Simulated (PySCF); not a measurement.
Compound: C4H6F3S (doublet state).
Structure used (GFN2-xTB), in Å, numbered top down from 1:
```
atom  x, y, z in Å
C1    -0.6036   -1.5304   -0.5195
C2    -0.7469   -0.5436    0.5069
S3     0.9753   -0.2652    1.3518
C4     1.9330    0.5221    0.0316
C5    -1.2844    0.7922    0.0259
F6    -2.6028    0.7045   -0.2235
F7    -0.7182    1.2151   -1.1137
F8    -1.1344    1.7793    0.9157
H9    -0.5433   -2.5661   -0.2508
H10   -0.3505   -1.2430   -1.5226
H11   -1.3293   -0.8678    1.3704
H12    1.6154    1.5523   -0.0984
H13    2.9675    0.4905    0.3584
H14    1.8214   -0.0404   -0.8891
```

The hyperfine couplings belong to this conformer and change with its torsions.

As a line formula: `[CH2][C@@H](SC)C(F)(F)F` [radical].

Method used: UKS B3LYP, pcH-1 on C F H S, non-relativistic, mean-field spin-orbit, GIAO (PySCF 2.14.0). Isolated species at its GFN2-xTB geometry (one conformer only). A GFN2-xTB geometry isn't a minimum of the functional, and hyperfine couplings can be far from their values at a DFT geometry. The SCF solution wasn't tested for stability.

Task: The isotropic 13C couplings are +80.6, -30.7, +10.4 MHz. Assign them to C1; C2; C5.

Result: 
| site | a_iso (MHz) | ρ(0) (bohr⁻³) | position | distance from C1 (Å) | spin population | largest \|T\| (MHz) |
| --- | --- | --- | --- | --- | --- | --- |
| C1 | +80.6 | +0.0718 | largest spin population | 0.00 | +0.95 | 149.1 |
| C2 | -30.7 | -0.0273 | 1 bond from C1 | 1.43 | -0.10 | 7.6 |
| C5 | +10.4 | +0.0092 | 2 bonds from C1 | 2.48 | +0.01 | 2.1 |

Task: The isotropic 1H couplings, averaged over equivalent nuclei, are -57.0, +36.4, +4.6 MHz. Assign them to H9/H10; H11; H12/H13/H14.

Result: 
```csv
site,a_iso (MHz),ρ(0) (bohr⁻³),position,distance from C1 (Å),bound to,spin population there,largest |T| (MHz)
H9/H10,-57.0,-0.0127,"α, 1 bond from C1",1.07,C1,+0.95,36.3
H11,+36.4,+0.0081,"β, 2 bonds from C1, on C2 of spin population -0.10",2.13,C2,-0.10,8.2
H12/H13/H14,+4.6,+0.0010,4 bonds from C1,3.63,C4,-0.01,3.7
```

ρ(0) is the spin density at the nucleus and T the dipolar tensor; a_iso includes a spin–orbit part; entries for several nuclei are means. The largest Mulliken spin populations are on C1 (+0.95), S3 (+0.20) and C2 (-0.10). The positive populations add up to 1.19 and the negative ones to -0.19, together 2S = 1. The angles at C1 add up to 358.8°, so it is planar; its axial dipolar tensor and the negative couplings of its protons fit spin in a p orbital normal to that plane.

Means are taken over nuclei equivalent by connectivity, which assumes that they swap fast. The three 1H nuclei of mean +4.6 MHz run from -1.0 to 8.7 MHz in the frozen geometry.

Time: 89 s wall (grids of density and orbitals included); peak memory 1.0 GiB. Hardware: Arm Neoverse V2, one thread, no GPU, shared host with 192 logical CPUs at a one-minute load of 125.
